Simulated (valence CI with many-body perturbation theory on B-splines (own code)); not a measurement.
**Questions on No⁸⁰⁺**

Calculated by configuration interaction combined with many-body perturbation theory (CI+MBPT): four valence electrons over a frozen Dirac-Fock core [Ar], radial functions for each j: 7 s, 7 p, 8 d, 6 f, 4 g, 1 h, with the one-electron correlation potential Σ1, the two-electron term Σ2, the three-electron term Σ3, Breit, model QED; selected CI, second order for the rest, scaled by the run's own slope (own B-spline code, finite nucleus).

No measured spectrum was set against this ion. As an estimate, large intervals hold to a few tenths of a per cent, small ones and those within an open d or f shell to about a per cent. Excitations out of the core, of the other parity, are not computed and may begin above about 374 eV (a cautious bound); beyond it only levels of the ground parity were kept, without lifetimes. Only levels of the ground parity were solved; by the run's estimate the other parity begins above the list, which can be wrong where configurations are misplaced.

Levels are named by their leading jj configuration (3d3/2^4 stands for four electrons in 3d with j = 3/2), which in mixed levels can hold well under half, so a name can repeat and another be missing.

Rates and lifetimes use the calculated energies. Strong lines usually hold to 10 to 20 %, long lifetimes can be off by a factor of two.

Task: What is the ground level?

Result: (3d3/2^4) J=0, composition 62 % 3d4 3P + 21 % 3d4 5D + 17 % 3d4 1S.

Task: What is the ionisation energy?

Result: 11202 eV; NIST lists 11200 ± 150 eV (theoretical).

Task: How well does LS coupling describe the low levels?

Result: Among the lowest 18 levels the leading LS term, summed over configurations, holds 49 % on average. For single configurations the figures are 49 % in LS and 100 % in jj coupling. Terms mix most in the J = 2 level at 2729.9 × 10³ cm⁻¹, where the leading one holds 22 %.

Cost: the run behind this took 20 s on one thread of Intel Xeon at 2.3 GHz. The host was shared, so the time is rough.
